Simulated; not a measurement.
Reactions of FH$_{7}$OSi$_{3}$, SMILES `O[SiH2][SiH2][SiH2]F`.

Program: an electronic-structure code. Geometries: PBE0-D4/def2-TZVP. ΔE: electronic, gas phase. CCSD(T)/CBS adds triple-zeta CCSD(T) − MP2 to the extrapolated MP2 energy (def2 sets, frozen cores). This one scheme is used for every species. For Ge outer-core shells are correlated without core-valence functions, which leaves a few kJ/mol of doubt a bond. Scalar relativity is left out up to krypton. One conformer a species, not always the lowest.

```json
{"reaction": "`O[SiH2][SiH2][SiH2]F` + `BNC` → `BN(C)[SiH2]F` + `O[SiH2][SiH3]`", "MP2/CBS(def2) (kcal/mol)": "-14.7", "CCSD(T)/CBS(def2) (kcal/mol)": "-13.0"}
{"reaction": "`O[SiH2][SiH2][SiH2]F` + `CBO` → `CBO[SiH2]F` + `O[SiH2][SiH3]`", "MP2/CBS(def2) (kcal/mol)": "-26.3", "CCSD(T)/CBS(def2) (kcal/mol)": "-25.0"}
{"reaction": "`O[SiH2][SiH2][SiH2]F` + `O[SiH](Cl)Cl` → `O[SiH2]O[SiH](Cl)Cl` + `F[SiH2][SiH3]`", "MP2/CBS(def2) (kcal/mol)": "-32.3", "CCSD(T)/CBS(def2) (kcal/mol)": "-31.1"}
{"reaction": "`O[SiH2][SiH2][SiH2]F` + `CN[SiH3]` → `CN([SiH3])[SiH2]O` + `F[SiH2][SiH3]`", "MP2/CBS(def2) (kcal/mol)": "-19.7", "CCSD(T)/CBS(def2) (kcal/mol)": "-18.1"}
{"reaction": "`O[SiH2][SiH2][SiH2]F` + `N=C(N)S` → `N=C(S)N[SiH2]F` + `O[SiH2][SiH3]`", "MP2/CBS(def2) (kcal/mol)": "-18.4", "CCSD(T)/CBS(def2) (kcal/mol)": "-16.8"}
{"reaction": "`O[SiH2][SiH2][SiH2]F` + `[OH][GeH2][OH]` → `O[SiH2][O][GeH2][OH]` + `F[SiH2][SiH3]`", "MP2/CBS(def2) (kcal/mol)": "-32.3", "CCSD(T)/CBS(def2) (kcal/mol)": "-31.1"}
{"reaction": "`O[SiH2][SiH2][SiH2]F` + CH₃OH → `CO[SiH2][SiH2]O` + `F[SiH3]`", "MP2/CBS(def2) (kcal/mol)": "-20.3", "CCSD(T)/CBS(def2) (kcal/mol)": "-18.5"}
{"reaction": "`O[SiH2][SiH2][SiH2]F` + `O[SiH](O)S` → `O[SiH2]S[SiH](O)O` + `F[SiH2][SiH3]`", "MP2/CBS(def2) (kcal/mol)": "-22.1", "CCSD(T)/CBS(def2) (kcal/mol)": "-19.8"}
{"reaction": "`O[SiH2][SiH2][SiH2]F` + `C=N` → `C=N[SiH2][SiH2]O` + `F[SiH3]`", "MP2/CBS(def2) (kcal/mol)": "-9.9", "CCSD(T)/CBS(def2) (kcal/mol)": "-7.4"}
{"reaction": "`O[SiH2][SiH2][SiH2]F` + CH₃NH₂ → `NC[SiH2]O` + `F[SiH2][SiH3]`", "MP2/CBS(def2) (kcal/mol)": "0.1", "CCSD(T)/CBS(def2) (kcal/mol)": "1.1"}
```

Largest T1 diagnostic: 0.014, for `N=C(N)S`.

Wall-clock times of runs on species here (5 to 14 atoms): PBE0-D4/def2-TZVP relaxation (24 runs), 2.8 s to 1.9 min each on 2 to 4 threads, plus one NVIDIA H100 GPU for 5 of the runs; PBE0-D4/def2-TZVP vibrational analysis (14 runs), 7.5 s to 3 min each on 2 to 4 threads. They ran on various AMD EPYC, Arm Neoverse and Intel Xeon processors (where recorded). Some hosts and some GPUs were shared, so the times are rough. The program was a development build.
